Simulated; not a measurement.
Geometry (Å), basis aug-cc-pVDZ:
```xyz
17

C      2.62354    -0.07648    -0.62402
C      1.13920     0.28693    -0.66902
C      0.33195    -0.26908     0.51362
C     -1.15402     0.08277     0.49110
C     -1.77381     0.99377     1.27084
C     -1.92997    -0.71640    -0.54593
H      3.08550     0.29062     0.29771
H      3.18039     0.34716    -1.46706
H      2.76223    -1.16194    -0.64533
H      0.70747    -0.07308    -1.60848
H      1.02401     1.37533    -0.67561
H      0.48081    -1.36486     0.52888
H      0.76811     0.12054     1.43945
H     -1.01293     1.43873     1.95975
H     -2.97952    -0.42390    -0.49863
H     -1.86075    -1.80406    -0.37339
H     -1.57667    -0.55362    -1.57688
```

Output of a run of the program:

```
WARN dft: RAYON_NUM_THREADS=12 ignored (pool sized by the plan → 12); use --threads N
Functional definition: HF
integrals: 1.67 GiB planned
2353 factors; integrals over basis functions are off by at most 8.8e-4 eV
1.16 GiB of device memory are held for the factors and their scratch space
mean field: 1.48 GiB planned
mean field evaluation 1: about -6349.4613 eV, gradient 3.9e1 eV
mean field evaluation 2: about -6349.4667 eV, gradient 3.9e1 eV
mean field evaluation 4: about -6354.6206 eV, gradient 5.3e0 eV
mean field evaluation 8: about -6354.7453 eV, gradient 2.3e-1 eV
mean field evaluation 16: about -6354.7289 eV, gradient 1.4e0 eV
mean field -6354.74573048 eV, -233.5325981939 hartree, gradient 1.9e-6 eV, S^2 0.000000; 0 other end points of the search recorded, 0 dependent functions left out
6 core orbitals not correlated
reference -6354.74573048 eV, -233.5325981939 hartree; 18, 18 occupied and 213, 213 virtual orbitals, 2353 factors
densities: 11.59 GiB planned
second order -24.49224336 eV of doubles, -0.00000000 eV of singles
coupled cluster: 10.78 GiB planned
cycle   1  -25.59744077 eV  change    -1.1e0 eV  update   1.2e-1
cycle   2  -26.27647810 eV  change   -6.8e-1 eV  update   3.6e-2
cycle   3  -26.43036550 eV  change   -1.5e-1 eV  update   2.2e-2
cycle   4  -26.43562042 eV  change   -5.3e-3 eV  update   8.3e-3
cycle   5  -26.43210430 eV  change    3.5e-3 eV  update   6.4e-3
cycle   6  -26.43240198 eV  change   -3.0e-4 eV  update   3.4e-3
cycle   7  -26.43248148 eV  change   -8.0e-5 eV  update   2.0e-3
cycle   8  -26.43199493 eV  change    4.9e-4 eV  update   1.1e-3
cycle   9  -26.43191394 eV  change    8.1e-5 eV  update   4.8e-4
cycle  10  -26.43230844 eV  change   -3.9e-4 eV  update   2.3e-4
cycle  11  -26.43217019 eV  change    1.4e-4 eV  update   1.4e-4
cycle  12  -26.43213031 eV  change    4.0e-5 eV  update   7.0e-5
cycle  13  -26.43211129 eV  change    1.9e-5 eV  update   4.1e-5
cycle  14  -26.43208139 eV  change    3.0e-5 eV  update   2.5e-5
cycle  15  -26.43207461 eV  change    6.8e-6 eV  update   1.4e-5
cycle  16  -26.43207628 eV  change   -1.7e-6 eV  update   8.3e-6
cycle  17  -26.43207648 eV  change   -2.1e-7 eV  update   5.0e-6
cycle  18  -26.43207629 eV  change    2.0e-7 eV  update   3.0e-6
perturbative correction -1.03796255 eV, -0.0381444200 hartree
the calculation of the forces begins
1.16 GiB of device memory are held for the factors and their scratch space
Total energy: -6382.21576932 eV, -234.5421035011 hartree
Atom 0 at     2.623541    -0.076484    -0.624017 Å, force    -0.077473     0.004603     0.028528 eV/Å
Atom 1 at     1.139200     0.286934    -0.669021 Å, force    -0.048088    -0.007392     0.041323 eV/Å
Atom 2 at     0.331946    -0.269075     0.513625 Å, force     0.062147    -0.013916    -0.040784 eV/Å
Atom 3 at    -1.154023     0.082766     0.491097 Å, force     0.461059    -0.785996    -0.740289 eV/Å
Atom 4 at    -1.773806     0.993772     1.270841 Å, force    -0.839039     0.877829     0.676258 eV/Å
Atom 5 at    -1.929966    -0.716401    -0.545926 Å, force     0.031881    -0.041847    -0.043044 eV/Å
Atom 6 at     3.085498     0.290624     0.297710 Å, force     0.193386     0.173020     0.403369 eV/Å
Atom 7 at     3.180394     0.347161    -1.467062 Å, force     0.213096     0.181712    -0.355456 eV/Å
Atom 8 at     2.762230    -1.161942    -0.645328 Å, force     0.049388    -0.481281    -0.017734 eV/Å
Atom 9 at     0.707470    -0.073081    -1.608481 Å, force    -0.191090    -0.172761    -0.415006 eV/Å
Atom 10 at     1.024007     1.375330    -0.675607 Å, force    -0.046911     0.483796     0.004527 eV/Å
Atom 11 at     0.480808    -1.364865     0.528877 Å, force     0.019696    -0.435114     0.007226 eV/Å
Atom 12 at     0.768114     0.120545     1.439449 Å, force     0.207326     0.191999     0.432166 eV/Å
Atom 13 at    -1.012930     1.438728     1.959753 Å, force     0.236011     0.215280     0.294231 eV/Å
Atom 14 at    -2.979523    -0.423899    -0.498629 Å, force    -0.477641     0.122332     0.013421 eV/Å
Atom 15 at    -1.860750    -1.804058    -0.373393 Å, force     0.043086    -0.414944     0.111084 eV/Å
Atom 16 at    -1.576673    -0.553617    -1.576877 Å, force     0.163168     0.102681    -0.399822 eV/Å
Dipole moment:     1.760639    -0.734555    -0.894862 e Å
```

Task: Write an input that produces this run.

Result: One answer among several that fit: 
Input:
```yaml
crystal:
  periodic: [false, false, false]
  atoms:
    - {symbol: C, position_ang: [2.62354131, -0.07648354, -0.62401741]}
    - {symbol: C, position_ang: [1.13919953, 0.28693350, -0.66902059]}
    - {symbol: C, position_ang: [0.33194608, -0.26907549, 0.51362469]}
    - {symbol: C, position_ang: [-1.15402277, 0.08276627, 0.49109654]}
    - {symbol: C, position_ang: [-1.77380583, 0.99377239, 1.27084056]}
    - {symbol: C, position_ang: [-1.92996567, -0.71640079, -0.54592594]}
    - {symbol: H, position_ang: [3.08549782, 0.29062395, 0.29771044]}
    - {symbol: H, position_ang: [3.18039366, 0.34716136, -1.46706227]}
    - {symbol: H, position_ang: [2.76222977, -1.16194183, -0.64532784]}
    - {symbol: H, position_ang: [0.70746977, -0.07308123, -1.60848072]}
    - {symbol: H, position_ang: [1.02400676, 1.37533049, -0.67560707]}
    - {symbol: H, position_ang: [0.48080785, -1.36486480, 0.52887713]}
    - {symbol: H, position_ang: [0.76811436, 0.12054472, 1.43944894]}
    - {symbol: H, position_ang: [-1.01292965, 1.43872784, 1.95975301]}
    - {symbol: H, position_ang: [-2.97952325, -0.42389926, -0.49862897]}
    - {symbol: H, position_ang: [-1.86075003, -1.80405817, -0.37339295]}
    - {symbol: H, position_ang: [-1.57667287, -0.55361732, -1.57687699]}
basis:
  gaussian:
    orbitals: aug-cc-pVDZ
total_charge: -1
magnetization: {spin_polarized: false}
correlation: {method: ccsd_t, electrons: outside_noble_gas}
output: {forces: true}
```
